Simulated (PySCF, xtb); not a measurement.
C3H5N3, SMILES N#C/N=C\CN. Other conformers were not sampled.

Harmonic wavenumbers (cm⁻¹) from GFN2-xTB (xtb) at its own minimum, in rising order: 33, 110, 224, 284, 324, 425, 549, 650, 760, 896, 908, 996, 1055, 1099, 1126, 1269, 1288, 1334, 1421, 1564, 1722, 2344, 2896, 2938, 2988, 3392, 3425.

### Question
What does PBE-D3(BJ)/def2-SVP (PySCF) give at its own minimum? (An estimate is asked for; the answer gives what the named calculation found.)

### Answer
46, 146, 213, 317, 380, 438, 609, 643, 783, 826, 925, 961, 1031, 1076, 1156, 1286, 1321, 1367, 1394, 1586, 1656, 2226, 2977, 3027, 3044, 3413, 3502. Paired by order, the mean absolute difference is 40 cm⁻¹ and the zero-point energies are 51.5 and 52.0 kcal/mol.
